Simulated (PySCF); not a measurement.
Isomers of C3H6Se, one conformer each. Level of theory: core-valence-separated Tamm–Dancoff BHandHLYP/aug-pcX-1 (pcseg-1 on H, def2-SVPD on Se) in PySCF, non-relativistic, gas phase, PBE0-D3(BJ)/def2-SVP geometry. No empirical shift is added; at this level the pattern usually sits a few eV under experiment.

P. `C=CC[SeH]`
Q. `[SeH]C1CC1`

Main lines, eV (oscillator strength):
1. C K: 285.1 (0.044), 285.9 (0.014), 286.0 (0.028), 286.1 (0.022), 286.5 (0.011)
2. C K: 282.5 (0.057), 282.8 (0.063), 284.7 (0.049), 285.7 (0.008), 286.0 (0.014)
Listed: the first five lines at most of each edge with a tenth or more of its strongest line's intensity; roots within 0.03 eV on the same or equivalent atoms are summed. Only the lowest roots were sought, and the top ones are left out.

Which spectrum belongs to which isomer?

1 = Q, 2 = P.
- P: first C line listed at 282.5 eV, hole on the terminal =CH2 carbon (1s→π*).
- Q: first C line listed at 285.1 eV, hole on the sp3 carbon bound to selenium.

What are the ground-state energies of the isomers at BHandHLYP/aug-pcX-1 (pcseg-1 on H, def2-SVPD on Se), relative to the lowest?

P 0.0, Q 32.8 kJ/mol (electronic energies on these geometries, no dispersion or zero-point terms).

Cost: of two timed runs behind this (inputs of 10 atoms), the shorter took 13 s of wall time and the longer 18 s, on one thread (processor not recorded).
